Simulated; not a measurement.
Species: SrO, charge 0, singlet. SrO (SMILES [Sr]=[O]).
B3LYP-D3(BJ)/def2-TZVP minimum from the program:
```
Sr
O 1 1.9370
```
Charge 0, spin multiplicity 1.

Total energies in def2-TZVPP, 8 correlated electrons, 5 frozen orbitals. Open shells are spin-unrestricted; no spin-orbit coupling. Cores are frozen in correlated methods (noble-gas shells, and filled d and f shells in the p block). Past Kr the def2 sets carry scalar-relativistic core potentials. The T1 diagnostic of OSr ([O]=[Sr], singlet) reaches 0.046 in the sets run.

```csv
method,program,energy (Eh),minus CCSDT(Q) (mEh)
HF,unnamed code,-105.18018,300.70
MP2,unnamed code,-105.48486,-3.98
CCSD,unnamed code,-105.46360,17.29
CCSD(T),unnamed code,-105.47971,1.17
CCSDT(Q),unnamed code,-105.48088,0.00
```

Rough core times of the program's runs on a shared machine: CCSD(T) under 20 s, CCSDT(Q) 60 s.
